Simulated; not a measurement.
Species: the antimony ion Sb+. Configuration: [Kr] 4d10 5s2 5p1.75 6p0.25 (fractional occupations, a model configuration).

All-electron calculation, scalar-relativistic Kohn-Sham, BP86, spin-polarised, spherical densities, point nucleus; open shells are filled with parallel spins first (spin-orbit coupling, left out, can overturn this in heavy ions). Program: a radial shooting solver on a logarithmic mesh with Libxc functionals.

Energy parts (Ry):
part                        energy
total                 -12964.46820
kinetic                13559.71731
electron-nucleus      -31317.64587
Hartree                 5135.46524
exchange-correlation    -342.00487

Orbitals (lengths in bohr, moments of r in powers of bohr; r(90%) holds 90 % of the orbital's charge):
| orbital | occ. | eigenvalue (Ry) | r(90%) |
|---|---|---|---|
| 1s up | 1 | -2228.576 | 0.0511 |
| 1s down | 1 | -2228.573 | 0.0511 |
| 2s up | 1 | -339.7347 | 0.189 |
| 2s down | 1 | -339.7335 | 0.189 |
| 2p up | 3 | -305.0727 | 0.174 |
| 2p down | 3 | -305.0702 | 0.174 |
| 3s up | 1 | -67.19270 | 0.486 |
| 3s down | 1 | -67.18988 | 0.486 |
| 3p up | 3 | -55.89457 | 0.494 |
| 3p down | 3 | -55.89135 | 0.494 |
| 3d up | 5 | -38.65265 | 0.481 |
| 3d down | 5 | -38.64967 | 0.481 |
| 4s up | 1 | -11.66606 | 1.14 |
| 4s down | 1 | -11.65935 | 1.14 |
| 4p up | 3 | -8.20720 | 1.25 |
| 4p down | 3 | -8.19996 | 1.25 |
| 4d up | 5 | -3.19027 | 1.59 |
| 4d down | 5 | -3.17531 | 1.58 |
| 5s up | 1 | -1.64838 | 3.12 |
| 5s down | 1 | -1.55381 | 3.12 |
| 5p up | 1.75 | -1.00277 | 3.85 |
| 5p down | 0 | -0.90154 | 3.93 |
| 6p up | 0.25 | -0.28007 | 10.1 |

The highest occupied level is 6p up at -3.811 eV. The configuration is held as typed, so some empty levels lie below it. Spin moment in Bohr magnetons: 2. Summed over all electrons, <r^2> = 59.11 bohr^2, which gives a Langevin (diamagnetic) susceptibility term of -46.8 x 10^-6 cm^3/mol.

Time and hardware: the run behind this took 0.27 s (wall time) on one thread (processor not recorded).
